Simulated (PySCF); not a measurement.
Ligand exchange on a metal centre used in film growth or etching (Zn CH3-OCH3). All species are isolated molecules in the gas phase. One relaxed conformer stands for each flexible species; it need not be the lowest.

Level of theory: PBE-D3(BJ)/def2-TZVP // PBE-D3(BJ)/def2-SVP (PySCF). 

```json
[
 {"species": "0 of 2 CH3 replaced by OCH3 ([Zn(CH3)2])", "HOMO (eV)": "-6.04", "coordination number": "2", "mean distance from the central atom to its bonded neighbours (Å)": "1.947"},
 {"species": "1 of 2 CH3 replaced by OCH3", "HOMO (eV)": "-5.62", "coordination number": "2", "mean distance from the central atom to its bonded neighbours (Å)": "1.859"},
 {"species": "2 of 2 CH3 replaced by OCH3 ([Zn(OCH3)2])", "HOMO (eV)": "…", "coordination number": "…", "mean distance from the central atom to its bonded neighbours (Å)": "1.782"}
]
```

**Question.** Complete the blanks.

**Answer.** 
- 2 of 2 CH3 replaced by OCH3 ([Zn(OCH3)2]), HOMO (eV): -5.78
- 2 of 2 CH3 replaced by OCH3 ([Zn(OCH3)2]), coordination number: 2
